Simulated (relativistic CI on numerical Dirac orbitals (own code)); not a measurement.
**Crystal-field levels of Hs⁴⁺, 6d4**

Calculated by Dirac-Coulomb-Breit CI, separate exchange-only KLI orbitals for each configuration, QED by a radiative potential, valence Slater integrals scaled by 0.9, one configuration in a parametric crystal field (own radial code). With so little scaling, terms lie 10 to 35 % too far apart, which can change the order of excited levels.

Field parameters in Wybourne normalisation: D4h B²₀ = −7Ds, B⁴₀ = 21(Dq − Dt), B⁴₄ = 21√(5/14) Dq. The field is a parameter set, without covalency.

S and J are read from ⟨S²⟩ = S(S + 1) and ⟨J²⟩ = J(J + 1) of each level; they are not fictitious spins.

D4h, 10Dq = 42400, Ds = -1500, Dt = 300 cm⁻¹, the lowest 10 levels:

```csv
E (cm⁻¹),Degeneracy,Irrep,S,J
0.0,1,A1,1.01,3.45
7509,2,E,1.07,3.78
11666,1,A2,1.09,3.78
13009,1,B2,0.65,4.11
13748,1,B1,0.75,3.68
14013,1,A1,0.99,3.56
14585,2,E,0.89,3.94
24662,1,B1,0.76,4.29
24852,1,B2,0.80,4.11
27097,1,A1,0.45,4.36
```

D4h, 10Dq = 42400, Ds = 3000, Dt = 300 cm⁻¹, the lowest 10 levels:

| E (cm⁻¹) | Degeneracy | Irrep | S | J |
| --- | --- | --- | --- | --- |
| 0.0 | 1 | A1 | 1.00 | 3.44 |
| 7357 | 1 | A2 | 1.13 | 3.71 |
| 9378 | 2 | E | 1.04 | 3.80 |
| 13594 | 1 | B1 | 1.01 | 3.55 |
| 13630 | 1 | B2 | 0.91 | 3.95 |
| 14430 | 1 | A1 | 0.65 | 3.80 |
| 15558 | 2 | E | 0.75 | 4.06 |
| 23467 | 1 | A1 | 0.90 | 4.05 |
| 26042 | 2 | E | 0.81 | 4.12 |
| 29703 | 1 | B2 | 0.43 | 4.35 |

D4h, 10Dq = 42400, Ds = 2590, Dt = 300 cm⁻¹, the lowest 10 levels:

```tsv
E (cm⁻¹)	Degeneracy	Irrep	S	J
0.0	1	A1	1.01	3.44
7438	1	A2	1.13	3.71
9331	2	E	1.05	3.79
13452	1	B2	0.90	3.96
13471	1	B1	1.00	3.55
14252	1	A1	0.70	3.74
14918	2	E	0.77	4.04
23552	1	A1	0.83	4.14
25693	2	E	0.76	4.15
28801	1	B2	0.44	4.34
```

D4h, 10Dq = 42400, Ds = 2180, Dt = 300 cm⁻¹, the lowest 16 levels:

```
E (cm⁻¹)  Degeneracy  Irrep     S     J
     0.0           1     A1  1.02  3.44
    7577           1     A2  1.12  3.72
    9306           2      E  1.06  3.79
   13306           1     B2  0.89  3.97
   13385           1     B1  0.99  3.55
   14028           1     A1  0.76  3.69
   14316           2      E  0.78  4.03
   23802           1     A1  0.76  4.22
   25450           2      E  0.72  4.18
   27972           1     B2  0.46  4.32
   28299           1     B1  0.57  4.42
   32561           1     B1  1.79  3.11
   32575           2      E  1.82  2.94
   33107           1     A2  1.82  2.85
   33376           1     A1  1.80  2.98
   39183           1     A1  0.57  3.97
```

D4h, 10Dq = 42400, Ds = 1770, Dt = 300 cm⁻¹, the lowest 10 levels:

```
E (cm⁻¹)  Degeneracy  Irrep     S     J
     0.0           1     A1  1.02  3.44
    7776           1     A2  1.12  3.73
    9285           2      E  1.07  3.78
   13190           1     B2  0.87  3.98
   13333           1     B1  0.97  3.55
   13779           2      E  0.79  4.02
   13789           1     A1  0.80  3.64
   24176           1     A1  0.70  4.29
   25308           2      E  0.68  4.20
   27225           1     B2  0.49  4.31
```

Levels of this model without a field, named by their leading LS term: 3P_0 0, 5D_1 9782, 5D_2 16230, 5D_3 19915, 3F_4 19927, 5D_0 28376, 3H_4 29961, 3G_3 32837 cm⁻¹.
